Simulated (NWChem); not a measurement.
```csv
,SMILES,formula,geometry optimised at
A,[ZnH][I],ZnHI,PBE0/def2-SVP
B,[MgH][I],MgHI,PBE0/def2-SVP
C,[SeH]I,HSeI,PBE0/def2-SVP
D,Cl[Se][SiH3],SiH3SeCl,PBE0/def2-SVP
```

**Question.** Rank by lowest singlet excitation energy, lowest first, as NWChem gives it at PBE/def2-SVPD, TDA; def2 core potentials past Kr.

**Answer.** C (2.23 eV), D (2.66 eV), B (4.71 eV), A (5.10 eV)
